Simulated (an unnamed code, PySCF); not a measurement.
C3H3ClF4, SMILES FC(F)(F)[C@@H](CCl)F. Atoms are numbered in the order given.

```xyz
11

F     -0.4395    -0.1859    -1.7861
C     -0.2952    -0.7726    -0.5564
C     -1.4832    -0.4753     0.3299
Cl    -1.7288     1.2706     0.6266
C      1.0638    -0.3504    -0.0001
F      1.1864    -0.7906     1.2659
F      1.2419     0.9667    -0.0126
F      2.0446    -0.9060    -0.7258
H     -0.2417    -1.8713    -0.6856
H     -1.3585    -0.9777     1.2994
H     -2.3891    -0.8568    -0.1618
```

The structure is a stationary point at r2SCAN-D4/def2-SVP. The structure was generated by enumeration; whether it is a known compound was not checked. Other conformers were not sampled.

Two levels are set side by side: PBE-D3(BJ)/def2-SVP (unnamed code) and r2SCAN-D4/def2-SVP (unnamed code). Each level has its own optimised geometry; the coordinates shown are those of the second. Frequencies come from the Hessian of PySCF at each geometry. Differences are taken from unrounded values.

| quantity | r2SCAN-D4 | PBE-D3(BJ) | PBE-D3(BJ) minus r2SCAN-D4 |
|---|---|---|---|
| mean bond length (Å) | 1.352 | 1.360 | 0.008 |
| bond F1–C2 (Å) | 1.370 | 1.377 | 0.007 |
| bond C2–C3 (Å) | 1.512 | 1.519 | 0.008 |
| bond C2–C5 (Å) | 1.528 | 1.539 | 0.011 |
| bond C3–Cl4 (Å) | 1.788 | 1.792 | 0.004 |
| bond C5–F6 (Å) | 1.346 | 1.357 | 0.011 |
| bond C5–F7 (Å) | 1.329 | 1.339 | 0.010 |
| bond C5–F8 (Å) | 1.341 | 1.350 | 0.010 |
| bond C2–H9 (Å) | 1.108 | 1.116 | 0.008 |
| bond C3–H10 (Å) | 1.099 | 1.107 | 0.008 |
| bond C3–H11 (Å) | 1.099 | 1.107 | 0.008 |
| highest harmonic wavenumber (cm⁻¹) | 3169 | 3092 | -77 |
| mean harmonic wavenumber (cm⁻¹) | 1049 | 1019 | -30 |
| zero-point energy (kcal/mol) | 40.50 | 39.33 | -1.17 |
